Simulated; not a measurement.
Input (B3LYP-D3(BJ)/def2-TZVP):

Input:
```yaml
crystal:
  periodic: [false, false, false]
  atoms:
    - {symbol: Sb, position_ang: [0.01473616, 0.82057972, 0.00121943]}
    - {symbol: H, position_ang: [-1.22032474, -0.36391545, -0.01357978]}
    - {symbol: H, position_ang: [1.19197322, -0.42147097, -0.00851577]}
basis:
  gaussian:
    orbitals: def2-TZVP
hamiltonian:
  xc: b3lyp
  dispersion: d3bj
total_charge: 1
relax: {f_tol: 0.002, max_steps: 150}
```

Output:

```
WARN dft: RAYON_NUM_THREADS=1 ignored (pool sized by the plan → 1); use --threads N
Functional definition: B3LYP
integrals: 0.01 GiB planned
524 factors; their error is unknown
mean field: 0.13 GiB planned
mean field evaluation 1: about -6562.0691 eV, gradient 1.5e1 eV
mean field evaluation 2: about -6562.4265 eV, gradient 1.3e1 eV
mean field evaluation 4: about -6562.8131 eV, gradient 4.7e-1 eV
mean field evaluation 8: about -6562.9569 eV, gradient 7.8e-3 eV
mean field -6562.95686853 eV, -241.1842163864 hartree, gradient 1.3e-5 eV, S^2 0.000000; 0 other end points of the search recorded, 0 dependent functions left out
the calculation of the forces begins
reference -6562.95706530 eV, -241.1842236178 hartree; 12, 12 occupied and 50, 50 virtual orbitals, 524 factors
relax step   1: F+E_penalty+E_count = -6563.01067373 eV  Δ(F+E_penalty+E_count) = +0.000e0 eV  max|allowed force component| = 4.486e-2 eV/Å  Δτ_max = 0.0000 Å  (25 SCF iters, accepted)
these checks for a lower state are left out or cut short: starts, cluster_reference, orbital_swaps, neighbouring_geometries, increment
integrals: 0.01 GiB planned
524 factors; their error is unknown
mean field: 0.13 GiB planned
mean field evaluation 16: about -6562.8130 eV, gradient 7.1e-4 eV
mean field -6562.95633507 eV, -241.1841967824 hartree, gradient 8.2e-6 eV, S^2 0.000000; 0 other end points of the search recorded, 0 dependent functions left out
the calculation of the forces begins
reference -6562.95653201 eV, -241.1842040195 hartree; 12, 12 occupied and 50, 50 virtual orbitals, 524 factors
relax step   2: F+E_penalty+E_count = -6563.01008009 eV  Δ(F+E_penalty+E_count) = +5.936e-4 eV  max|allowed force component| = 5.537e-2 eV/Å  Δτ_max = 0.0220 Å  (29 SCF iters, rejected (line search))
these checks for a lower state are left out or cut short: starts, cluster_reference, orbital_swaps, neighbouring_geometries, increment
integrals: 0.01 GiB planned
524 factors; their error is unknown
mean field: 0.13 GiB planned
mean field -6562.95718443 eV, -241.1842279957 hartree, gradient 8.3e-6 eV, S^2 0.000000; 0 other end points of the search recorded, 0 dependent functions left out
the calculation of the forces begins
reference -6562.95738129 eV, -241.1842352300 hartree; 12, 12 occupied and 50, 50 virtual orbitals, 524 factors
relax step   3: F+E_penalty+E_count = -6563.01096884 eV  Δ(F+E_penalty+E_count) = -2.951e-4 eV  max|allowed force component| = 1.071e-3 eV/Å  Δτ_max = 0.0079 Å  (29 SCF iters, accepted)
integrals: 0.01 GiB planned
524 factors; their error is unknown
mean field: 0.13 GiB planned
mean field evaluation 32: about -6562.8137 eV, gradient 1.8e-4 eV
mean field -6562.95718443 eV, -241.1842279957 hartree, gradient 8.3e-6 eV, S^2 0.000000; 1 other end points of the search recorded, 0 dependent functions left out
the calculation of the forces begins
reference -6562.95738129 eV, -241.1842352300 hartree; 12, 12 occupied and 50, 50 virtual orbitals, 524 factors
Total energy: -6563.01116569 eV, -241.1862117704 hartree
Atom 0 at     0.014677     0.817893     0.001192 Å, force     0.000032     0.001071     0.000011 eV/Å
Atom 1 at    -1.228034    -0.362390    -0.013582 Å, force    -0.000328    -0.000531    -0.000006 eV/Å
Atom 2 at     1.199742    -0.420310    -0.008486 Å, force     0.000296    -0.000540    -0.000005 eV/Å
Dipole moment:    -0.001419    -0.059512    -0.000602 e Å
```
